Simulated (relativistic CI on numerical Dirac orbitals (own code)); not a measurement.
**Pu⁷⁺: computed level list**

Computed by Dirac-Coulomb-Breit CI, separate exchange-only KLI orbitals for each configuration, QED by a radiative potential, unscaled Slater integrals (own radial code, finite nucleus).

Configurations in the expansion (outside the closed core [Xe] 4f14 5d10): 5f³6s²6p⁴, 5f6s²6p⁶, 5f⁵6s²6p², 5f²6s²6p⁵, 5f6s²6p⁴6d², 5f³6s6p⁵, 5f²6s²6p⁴6d, 5f6s²6p⁵6d, 5f³6p⁶, 5f²6s²6p⁴7s, 5f6s²6p⁵7s, 5f²6s6p⁶, 5f²6s²6p⁴5g, 5f6s²6p⁵7p, 5f6s²6p⁴7s², 5f6s²6p⁵6f, 5f6s²6p⁵5g. The list is cut by size and lacks configurations that can hold low levels.

The lowest level is 5f6s²6p⁶ ²F°5/2, with 95 % of that term; Hund's rules for 5f6s²6p⁶ give ²F° with J = 5/2, in agreement.

```csv
No.,Configuration,Term,J,E (eV),%,Lifetime (s),jj configuration (%)
1,5f6s²6p⁶,²F°,5/2,0.0000,95,,5f5/2 (95)
2,5f6s²6p⁶,²F°,7/2,1.3236,95,7.13e-02,5f7/2 (95)
3,5f²(3H)6p⁵,⁴G°,5/2,7.6888,87,4.27e+00,5f5/2^2 6p3/2^3 (88)
4,5f²(3H)6p⁵,⁴G°,7/2,8.3507,69,1.99e-01,5f5/2^2 6p3/2^3 (66)
5,5f²(3H)6p⁵,²I°,11/2,8.9933,44,3.12e+01,5f5/2^2 6p3/2^3 (94)
6,5f²(3H)6p⁵,⁴G°,9/2,9.2123,49,8.57e-02,5f5/2 5f7/2 6p3/2^3 (55)
7,5f²(3F)6p⁵,⁴D°,3/2,9.2354,46,2.17e-01,5f5/2^2 6p3/2^3 (85)
8,5f²(3F)6p⁵,⁴F°,5/2,9.4528,42,1.40e-01,5f5/2^2 6p3/2^3 (69)
9,5f²(3F)6p⁵,⁴D°,1/2,9.5176,87,2.13e+00,5f5/2^2 6p3/2^3 (68)
10,5f²(3H)6p⁵,²H°,9/2,9.5385,35,1.72e-01,5f5/2^2 6p3/2^3 (54)
11,5f²(3H)6p⁵,⁴I°,13/2,9.7755,72,1.56e-01,5f5/2 5f7/2 6p3/2^3 (98)
12,5f²(3F)6p⁵,⁴D°,7/2,9.8211,23,3.27e-02,5f5/2 5f7/2 6p3/2^3 (70)
13,5f²(3F)6p⁵,⁴G°,11/2,10.0563,59,1.27e-01,5f5/2 5f7/2 6p3/2^3 (73)
14,5f²(1G)6p⁵,²F°,5/2,10.1885,37,5.95e-02,5f5/2 5f7/2 6p3/2^3 (88)
15,5f²(3F)6p⁵,⁴G°,7/2,10.2557,39,2.65e-02,5f5/2^2 6p3/2^3 (47)
16,5f²(3H)6p⁵,⁴I°,15/2,10.4499,93,2.74e-01,5f7/2^2 6p3/2^3 (66)
17,5f²(3F)6p⁵,²G°,7/2,10.5664,47,5.12e-02,5f5/2 5f7/2 6p3/2^3 (52)
18,5f²(3F)6p⁵,⁴F°,9/2,10.6905,40,2.77e-02,5f5/2 5f7/2 6p3/2^3 (90)
19,5f²(3H)6p⁵,⁴H°,11/2,10.8407,34,2.78e-02,5f5/2 5f7/2 6p3/2^3 (95)
20,5f²(3F)6p⁵,²D°,3/2,10.9693,38,5.75e-03,5f5/2 5f7/2 6p3/2^3 (80)
21,5f²(3F)6p⁵,²G°,7/2,11.2608,47,1.80e-03,5f5/2 5f7/2 6p3/2^3 (87)
22,5f²(1G)6p⁵,²H°,11/2,11.2778,73,1.48e-02,5f7/2^2 6p3/2^3 (54)
23,5f²(3F)6p⁵,⁴G°,9/2,11.2839,49,1.67e-02,5f5/2 5f7/2 6p3/2^3 (93)
24,5f²(3P)6p⁵,⁴P°,5/2,11.4969,50,4.36e-02,5f5/2 5f7/2 6p3/2^3 (76)
25,5f²(3P)6p⁵,⁴P°,3/2,11.8111,32,9.38e-03,5f5/2 5f7/2 6p3/2^3 (51)
26,5f²(3H)6p⁵,⁴H°,13/2,11.8424,62,3.51e-02,5f7/2^2 6p3/2^3 (70)
27,5f²(1G)6p⁵,²G°,9/2,11.8479,49,7.25e-03,5f7/2^2 6p3/2^3 (79)
28,5f²(1G)6p⁵,²F°,5/2,12.1910,59,1.03e-03,5f5/2 5f7/2 6p3/2^3 (68)
29,5f²(3F)6p⁵,⁴G°,11/2,12.1995,54,2.49e-02,5f7/2^2 6p3/2^3 (67)
30,5f²(1I)6p⁵,²K°,15/2,12.4475,92,5.85e-02,5f5/2 5f7/2 6p3/2^3 (65)
```

Energies count from the lowest computed level; ° marks odd parity; lifetimes are radiative, by E1, M1, E2 decay to levels of this space only. Percentages are summed over parent terms; the parents shown are those of the largest component, closed shells are left out there. Filled j subshells are mostly left out of the jj labels.

The mean weight of the leading LS term, summed over parents, in these 30 levels is 57 %, and that of the leading jj configuration (from the same eigenvectors) 75 %, so jj coupling describes them better and the LS labels are nominal.

At this charge configurations can still be misplaced by up to about 7 % of their energy. Levels and lines within the n = 5 or 6 shells can be off by up to 10 % or somewhat more, and those that change n by about 2 %, since core polarisation is missing. Levels that differ in their count of f electrons can be misplaced by several ten thousand cm⁻¹, since the correlation energy of f electrons is missing or only estimated; rates across such gaps can be off by orders of magnitude. The computed lowest level isn't the tabulated ground level, which NIST ASD gives as 5f3 6p4 °.

LS names give the leading component of a level, which can be under half, so a name can repeat, a term be missing and a line seem to break the LS rules.

Run time: the run behind this took 16 s (wall time) on one thread (processor not recorded).
